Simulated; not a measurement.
Isoelectronic series with 8 electrons, each ion in its NIST ground configuration. All-electron calculation, non-relativistic Kohn-Sham, r2SCAN, spin-polarised, spherical densities, point nucleus; open shells are filled with parallel spins first (spin-orbit coupling, left out, can overturn this in heavy ions); meta-GGA in the generalised Kohn-Sham scheme. Program: a radial shooting solver on a logarithmic mesh with Libxc functionals. Total energies (hartree) and screening constants sigma, defined by e = -(Z - sigma)^2 / (2 n^2) hartree:

\begin{tabular}{lrrrrr}
ion & configuration & E (hartree) & 2p down & 2p up & 2s down \\ \hline
O & [He] 2s2 2p4 & -75.03333 & 6.587 & 6.205 & 5.417 \\
Al5+ & [He] 2s2 2p4 & -230.24339 & 5.899 & 5.694 & 5.139 \\
Ar10+ & [He] 2s2 2p4 & -473.07264 & 5.772 & 5.583 & 5.054 \\
V15+ & [He] 2s2 2p4 & -803.43144 & 5.716 & 5.533 & 5.014 \\
Ni20+ & [He] 2s2 2p4 & -1221.30220 & 5.684 & 5.504 & 4.990 \\
As25+ & [He] 2s2 2p4 & -1726.67899 & 5.663 & 5.485 & 4.974 \\
Sr30+ & [He] 2s2 2p4 & -2319.55923 & 5.648 & 5.471 & 4.963 \\
Tc35+ & [He] 2s2 2p4 & -2999.94164 & 5.637 & 5.461 & 4.954 \\
Cd40+ & [He] 2s2 2p4 & -3767.82549 & 5.629 & 5.454 & 4.948 \\
I45+ & [He] 2s2 2p4 & -4623.21036 & 5.622 & 5.448 & 4.943 \\
Ce50+ & [He] 2s2 2p4 & -5566.0960 & 5.617 & 5.443 & 4.939 \\
Eu55+ & [He] 2s2 2p4 & -6596.4821 & 5.613 & 5.439 & 4.935 \\
Er60+ & [He] 2s2 2p4 & -7714.3687 & 5.609 & 5.435 & 4.932 \\
Ta65+ & [He] 2s2 2p4 & -8919.7556 & 5.606 & 5.432 & 4.930 \\
Pt70+ & [He] 2s2 2p4 & -10212.6428 & 5.603 & 5.430 & 4.927 \\
Bi75+ & [He] 2s2 2p4 & -11593.0302 & 5.600 & 5.427 & 4.925 \\
Ra80+ & [He] 2s2 2p4 & -13060.9178 & 5.598 & 5.425 & 4.924 \\
Np85+ & [He] 2s2 2p4 & -14616.3055 & 5.596 & 5.424 & 4.922 \\
Cf90+ & [He] 2s2 2p4 & -16259.1934 & 5.595 & 5.422 & 4.921 \\
Lr95+ & [He] 2s2 2p4 & -17989.5813 & 5.593 & 5.421 & 4.920 \\
Hs100+ & [He] 2s2 2p4 & -19807.4694 & 5.592 & 5.419 & 4.919 \\
\end{tabular}

Timing: 21 timed runs behind this took 0.05 to 0.09 s of wall time each (median 0.06 s), on one thread (processor not recorded).
